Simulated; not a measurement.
Reactions of CH8AlBOSi (`CB(O)[SiH2][AlH2]`).

Program: an electronic-structure code. Geometries: PBE0-D4/def2-TZVP. ΔE: electronic, gas phase. CCSD(T)/CBS is the MP2 limit (def2-TZVPP, def2-QZVPP) plus CCSD(T) − MP2 in def2-TZVPP, frozen cores. This one scheme is used for every species. Double bonds are as drawn, so ΔE can hold a change between cis and trans. DFT in def2-TZVPP. Triplets are unrestricted, without spin–orbit coupling. def2 core potentials past Kr. For I, Se outer-core shells are correlated without core-valence functions, which leaves a few kJ/mol of doubt a bond. Scalar relativity is left out up to krypton. Each species was taken in one conformer, which may not be the lowest.

```tsv
reaction	CCSD(T)/CBS(def2) (kJ/mol)
`CB(O)[SiH2][AlH2]` → `CO[SiH2][BH][AlH2]`	193
`CB(O)[SiH2][AlH2]` → `[CH2]` (triplet) + `OB[SiH2][AlH2]`	?
`CB(O)[SiH2][AlH2]` + CH₃SH → `CSB(C)O` + `[AlH2][SiH3]`	-87
`CB(O)[SiH2][AlH2]` + HI → `CB(O)[SiH2]I` + `[AlH3]`	-78
`CB(O)[SiH2][AlH2]` + H₂ → `CB[SiH2][AlH2]` + H₂O	116
`CB(O)[SiH2][AlH2]` + CH₃NH₂ → `CN[SiH2][AlH2]` + `CBO`	-44
`CB(O)[SiH2][AlH2]` + `O[SiH2]N[SiH2]Cl` → `CO[SiH2]N[SiH2]Cl` + `OB[SiH2][AlH2]`	?
`CB(O)[SiH2][AlH2]` + `C/N=C/[SeH]` → `C/N=C\[Se][AlH2]` + `CB(O)[SiH3]`	-113
`CB(O)[SiH2][AlH2]` + `N=C(N)O` → `N/C(O)=[N]\[AlH2]` + `CB(O)[SiH3]`	?
`CB(O)[SiH2][AlH2]` + H₂ → `OB[SiH2][AlH2]` + CH₄	-15
```

Fill in the missing values. (Best estimate.)

The program gave: `CB(O)[SiH2][AlH2]` → `[CH2]` (triplet) + `OB[SiH2][AlH2]`: +488.0 kJ/mol; `CB(O)[SiH2][AlH2]` + `O[SiH2]N[SiH2]Cl` → `CO[SiH2]N[SiH2]Cl` + `OB[SiH2][AlH2]`: +107.4 kJ/mol; `CB(O)[SiH2][AlH2]` + `N=C(N)O` → `N/C(O)=[N]\[AlH2]` + `CB(O)[SiH3]`: -98.1 kJ/mol.

Largest T1 diagnostic: 0.015, for `OB[SiH2][AlH2]`.

Wall-clock times of runs on species here (2 to 14 atoms): PBE0-D4/def2-TZVPP single point (24 runs), 0.05 to 5.5 s each on 2 to 4 threads, plus one NVIDIA H100 GPU for one of the runs; CCSD(T)/def2-TZVPP single point (24 runs), 0.1 s to 11 min each on 2 to 4 threads, plus one NVIDIA H100 GPU for one of the runs. They ran on various AMD EPYC, Arm Neoverse and Intel Xeon processors (where recorded). Some hosts and some GPUs were shared, and the program was a development build.
